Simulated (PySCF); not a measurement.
Hf(C5H4Et)Cl3, C₇H₉Cl₃Hf (singlet state).
Z-matrix (Å and degrees, PBE0-D3(BJ)/def2-SVP geometry), rows numbered from 1:
```
Hf
C   1  2.4933
C   2  1.4993  1  120.04
C   3  1.5262  2  112.30  1  -178.45
C   2  1.4211  1   73.20  3  -122.78
C   5  1.4164  1   73.27  2   115.87
C   6  1.4175  1   73.57  5   114.84
C   7  1.4154  1   73.57  6   114.96
H   3  1.1020  2  109.13  1   -56.40
H   3  1.1015  2  109.04  1    59.27
H   4  1.1006  3  111.20  2    60.43
H   4  1.1004  3  111.11  2   -59.54
H   4  1.1003  3  110.76  2  -179.59
H   5  1.0895  1  118.16  2  -121.76
H   6  1.0900  1  117.71  5  -122.72
H   7  1.0894  1  117.78  6  -122.34
H   8  1.0896  1  118.05  2   121.71
Cl  1  2.3605  2   99.31  5   -64.36
Cl  1  2.3591  2   93.00  5  -170.27
Cl  1  2.3565  2  143.25  5    68.85
```

Definitions: NICS(0) = −σiso at the ring centroid; NICS(1) = −σiso and NICS(1)zz = −σzz at ±1 Å along the ring normal z. Level: GIAO B3LYP/pcSseg-1 (def2-TZVP on Hf) (PySCF, non-relativistic apart from core potentials, gas phase) on the PBE0-D3(BJ)/def2-SVP geometry, one conformer. Atoms past krypton carry core potentials. Spin–orbit coupling is left out although an atom past zinc is present.

Ring bond lengths (Å): C2–C5 1.421, C5–C6 1.416, C6–C7 1.417, C7–C8 1.415, C8–C2 1.423.

Problem. Give the NICS values of each ring in ppm.

Solution. 
```json
{"ring": "C2–C5–C6–C7–C8", "type": "5-membered carbocycle", "NICS(0)": "-17.0", "NICS(1), two faces": "-10.8 / -24.7", "NICS(1)zz, two faces": "-27.5 / -26.3", "rms pucker (Å)": "0.00", "centre to ring atoms, mean (Å)": "1.21"}
```

Problem. What can be read from them?

Solution. 
- C2–C5–C6–C7–C8: mean NICS(1)zz -26.9 ppm, shielded. C2, C5, C6, C7, C8 have four or more neighbours, so the value isn't read as a sign of a π ring current.

Problem. At the second NICS(1) probe listed for ring C2–C5–C6–C7–C8, 1 Å off the ring, how large is the induced field along the normal in 1 T applied along it?

Solution. NICSzz × B0 = -26.3 ppm × 1 T = -26 μT, against the applied field.

Problem. List the ring angles.

Solution. 
- C2–C5–C6–C7–C8: C2 107.0°, C5 108.7°, C6 107.9°, C7 107.8°, C8 108.7°; sum 540.0° against 540° for a flat convex ring.

Problem. How do the values depend on the level or the medium?

Solution. 
```json
{"level": "B3LYP/pcSseg-1 (def2-TZVP on Hf), gas", "NICS(0), C2–C5–C6–C7–C8": "-17.0", "mean NICS(1)zz, C2–C5–C6–C7–C8": "-26.9"}
{"level": "PBE0/pcSseg-1 (def2-TZVP on Hf), gas", "NICS(0), C2–C5–C6–C7–C8": "-17.3", "mean NICS(1)zz, C2–C5–C6–C7–C8": "-28.1"}
```

The geometry is the same throughout.

Hardware: one thread of an AMD EPYC, no GPU, shared host with 64 logical CPUs at a one-minute load of 50. Cost: 2.0 min of wall time, 1.6 GiB resident at most. This is the whole shielding run at B3LYP/pcSseg-1 (def2-TZVP on Hf), SCF included.
